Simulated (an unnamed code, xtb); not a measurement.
# C4H6GeS2: 4 structures ranked

4 gas-phase structures of C4H6GeS2, from a drawn sample of its isomers (lower ones may exist). Each was relaxed with GFN2-xTB; where two conformers were screened, the lower at r2SCAN-D4/def2-SVP is listed:

A. `C#[C][GeH]1[S]CC[S]1`, a singlet
B. `Sc1ccs[c]1[GeH3]`, a singlet
C. `[SH][GeH2][c]1cccs1`, a singlet
D. `C#C[C@@H]1C[S][GeH2][S]1`, a singlet

**Question.** Which do you expect lowest at r2SCAN-D4/def2-SVP, and how would the others follow?

**Answer.** Calculated order at r2SCAN-D4/def2-SVP: C (0.000), A (0.955), B (0.961), D (1.323) eV. Less than 1 kcal/mol parts A and B, so the order within that pair means little.

Energies above the lowest of each column, in eV; the last columns are at PBE0-D3(BJ)/def2-SVP geometries and were run for some of them only (a dash: not run or not comparable):

```csv
structure,GFN2-xTB,HF/STO-3G,r2SCAN-D4/def2-SVP,PBE0-D3(BJ)/def2-SVP,CCSD(T)/def2-SVP + ΔMP2/def2-TZVPP
C,0.000,0.000,0.000,0.000,0.000
A,0.726,0.001,0.955,0.958,0.674
B,0.857,0.558,0.961,0.924,0.934
D,0.510,0.710,1.323,–,–
```

Every level run on C puts it lowest or level with the lowest. Flexible structures stand in one conformer each, not always the lowest. Frequencies (GFN2-xTB) were run for A, B, C alone. The ΔMP2 step shifts differences by up to 0.174 eV, which makes them less sure. ΔMP2 is the change of the MP2 energy from the smaller to the larger basis.

Over these structures GFN2-xTB departs from r2SCAN-D4/def2-SVP by 0.263 eV on average once a common shift is removed. The r2SCAN-D4/def2-SVP energy: about 2.7 s on a shared host. (unnamed code, xtb 6.7.1.)

Hardware for the timed runs behind this: 4 threads of Arm Neoverse V1. The machines were shared, and the unnamed code was a development build.
